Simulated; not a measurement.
The numbers below are computed, except where a source is named.
Kr16+, configuration [Ne] 3p6 3d2 4d2 (not the ground configuration). Level of theory: Dirac Kohn-Sham, BP86, spin-unpolarised, spherical densities, finite nucleus; open shells are shared between the two j in proportion to 2j + 1; Fermi nuclear charge, rms radius 4.1884 fm (a radial shooting solver on a logarithmic mesh with Libxc functionals).

Unscreened Slater integrals over Kohn-Sham orbitals (hartree). Large and small components are both included. Empty in this configuration: 3s1/2.

integral,value
"F0(4d5/2,4d5/2)",0.89859
"F2(4d5/2,4d5/2)",0.45836
"F4(4d5/2,4d5/2)",0.31310
"F0(4d5/2,4d3/2)",0.89982
"F2(4d5/2,4d3/2)",0.45888
"G2(4d5/2,4d3/2)",0.45853
"G4(4d5/2,4d3/2)",0.31322
"F0(4d5/2,3d5/2)",1.1504
"F2(4d5/2,3d5/2)",0.34158
"F4(4d5/2,3d5/2)",0.17220
"G0(4d5/2,3d5/2)",0.11033
"G2(4d5/2,3d5/2)",0.13961
"G4(4d5/2,3d5/2)",0.11000
"F0(4d5/2,3d3/2)",1.1515
"F2(4d5/2,3d3/2)",0.34087
"G2(4d5/2,3d3/2)",0.13925
"G4(4d5/2,3d3/2)",0.10959
"F0(4d5/2,3s1/2)",1.1219
"G2(4d5/2,3s1/2)",0.078996
"F0(4d3/2,4d3/2)",0.90105
"F2(4d3/2,4d3/2)",0.45940
"F0(4d3/2,3d5/2)",1.1530
"F2(4d3/2,3d5/2)",0.34266
"G2(4d3/2,3d5/2)",0.13922
"G4(4d3/2,3d5/2)",0.10981
"F0(4d3/2,3d3/2)",1.1541
"F2(4d3/2,3d3/2)",0.34195
"G0(4d3/2,3d3/2)",0.11095
"G2(4d3/2,3d3/2)",0.13996
"F0(4d3/2,3s1/2)",1.1244
"G2(4d3/2,3s1/2)",0.079554
"F0(3d5/2,3d5/2)",2.0944
"F2(3d5/2,3d5/2)",1.0674
"F4(3d5/2,3d5/2)",0.68675
"F0(3d5/2,3d3/2)",2.0993
"F2(3d5/2,3d3/2)",1.0690
"G2(3d5/2,3d3/2)",1.0656
"G4(3d5/2,3d3/2)",0.68558
"F0(3d5/2,3s1/2)",1.9631
"G2(3d5/2,3s1/2)",0.81840
"F0(3d3/2,3d3/2)",2.1042
"F2(3d3/2,3d3/2)",1.0707
"F0(3d3/2,3s1/2)",1.9668
"G2(3d3/2,3s1/2)",0.81638
"F0(3s1/2,3s1/2)",1.8837

The run behind this took 0.08 s of wall time on one thread (processor not recorded).
